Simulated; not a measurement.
Values are calculated unless marked as measured or tabulated.
Db V, configuration [Rn] 5f14 6d1. Code: a radial shooting solver on a logarithmic mesh with Libxc functionals. Model: scalar-relativistic Kohn-Sham, SCAN, spin-polarised, spherical densities, finite nucleus; open shells are filled with parallel spins first (spin-orbit coupling, left out, can overturn this in heavy ions); meta-GGA in the generalised Kohn-Sham scheme; Fermi nuclear charge, rms radius 5.96 fm (estimated from 0.836 A^(1/3) + 0.57 fm).

Local quantities along the radius. ELF = 1/(1 + alpha^2) is the electron localisation function; alpha = (tau - tau_W)/tau_unif compares the Pauli kinetic energy density with that of the uniform gas (summed over spins); s = |grad rho|/(2 (3 pi^2)^(1/3) rho^(4/3)) is the reduced gradient; 4 pi r^2 rho is in e/bohr. tau is taken from the large components.

| r (bohr) | ELF | alpha | s | 4 pi r^2 rho |
|---|---|---|---|---|
| 0.0005551 | 1.000 | 0.01336 | 1.268 | 23.35 |
| 0.0007584 | 1.000 | 0.01583 | 1.084 | 33.73 |
| 0.001028 | 1.000 | 0.01930 | 0.9442 | 47.38 |
| 0.001404 | 0.999 | 0.02464 | 0.8375 | 65.54 |
| 0.001903 | 0.999 | 0.03294 | 0.7654 | 87.21 |
| 0.002579 | 0.998 | 0.04705 | 0.7224 | 111.5 |
| 0.003523 | 0.995 | 0.07409 | 0.7067 | 135.9 |
| 0.004775 | 0.984 | 0.1283 | 0.7182 | 153.8 |
| 0.006524 | 0.939 | 0.2554 | 0.7517 | 159.9 |
| 0.008841 | 0.768 | 0.5490 | 0.7769 | 152.0 |
| 0.01208 | 0.445 | 1.116 | 0.7003 | 138.9 |
| 0.01637 | 0.340 | 1.394 | 0.4597 | 141.1 |
| 0.02236 | 0.539 | 0.9241 | 0.2880 | 173.1 |
| 0.03031 | 0.739 | 0.5942 | 0.3324 | 210.3 |
| 0.04108 | 0.678 | 0.6899 | 0.4534 | 206.7 |
| 0.05612 | 0.378 | 1.282 | 0.4163 | 173.0 |
| 0.07605 | 0.471 | 1.060 | 0.2001 | 186.6 |
| 0.1039 | 0.699 | 0.6557 | 0.3005 | 211.5 |
| 0.1408 | 0.444 | 1.119 | 0.4260 | 160.2 |
| 0.1924 | 0.436 | 1.138 | 0.1668 | 146.4 |
| 0.2607 | 0.711 | 0.6381 | 0.3058 | 156.0 |
| 0.3562 | 0.405 | 1.212 | 0.5352 | 85.46 |
| 0.4827 | 0.431 | 1.149 | 0.2247 | 60.64 |
| 0.6542 | 0.640 | 0.7506 | 0.3473 | 56.47 |
| 0.8938 | 0.473 | 1.056 | 0.4839 | 33.16 |
| 1.211 | 0.508 | 0.9834 | 0.5745 | 17.84 |
| 1.655 | 0.481 | 1.039 | 0.9550 | 7.128 |
| 2.243 | 0.190 | 2.068 | 1.898 | 1.661 |
| 3.064 | 0.022 | 6.657 | 4.258 | 0.2014 |
| 4.152 | 0.001 | 26.55 | 11.68 | 0.01418 |
| 5.673 | 0.000 | 248.9 | 52.14 | 0.0003110 |

On this mesh the ELF has minima near r = 0.016, 0.065, 0.16, 0.41, 1.0 bohr, which separate the shells, and maxima near 0.035 (0.75), 0.10 (0.70), 0.26 (0.71), 0.65 (0.64), 1.4 (0.53).

The run behind this took 0.46 s of wall time on one thread (processor not recorded).
